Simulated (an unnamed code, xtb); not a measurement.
One start, two levels: C2H6Cl2Si (intended: SMILES [SiH3][C@@H](Cl)CCl), every atom displaced at random, sigma 0.10 A.

```xyz
11

Si     0.1045     1.1752    -0.8788
C     -0.3441     0.1904     0.5480
Cl    -2.2469    -0.0668     0.3176
C      0.4023    -1.2602     0.3616
Cl     0.1155    -2.4389     1.9819
H      1.4985     1.4564    -0.8868
H     -0.1251     0.6066    -2.2191
H     -0.4252     2.4645    -0.7575
H     -0.2297     0.6722     1.5222
H      1.3439    -1.0985     0.4273
H     -0.0935    -1.7009    -0.4164
```
Charge 0, spin multiplicity 1.

With GFN2-xTB in xtb the first stationary point (minimum) lies 36.9 kcal/mol below the start; the intended bonds are there; point group C1.

Task: What does PBE0/def2-TZVP, restricted (unnamed code) give from the same start?

Result: The same connectivity: the first stationary point (minimum) lies 40.0 kcal/mol below the start; the intended bonds are there; point group C1.
Bond lengths (Å): Si1–C2 1.899, Si1–H6 1.489, Si1–H7 1.483, Si1–H8 1.481, C2–Cl3 1.791, C2–C4 1.505, C2–H9 1.092, C4–Cl5 1.784, C4–H10 1.092, C4–H11 1.090; angles (°): C2–Si1–H6 108.9, C2–Si1–H7 108.9, C2–Si1–H8 108.8, H6–Si1–H7 109.5, H6–Si1–H8 109.9, H7–Si1–H8 110.8, Si1–C2–Cl3 106.7, Si1–C2–C4 112.7, Si1–C2–H9 109.7, Cl3–C2–C4 111.5, Cl3–C2–H9 106.1, C4–C2–H9 109.9, C2–C4–Cl5 113.2, C2–C4–H10 109.6 (the first ones only).  Bonds are judged by distance (1.2 times the sum of covalent radii, 1.32 for bridging hydrogen, 1.5 where pieces are held stiffly; atoms across a flat four-ring of two O, N, S or halogen bridges, and doubly bridged s-block atoms, are not joined).
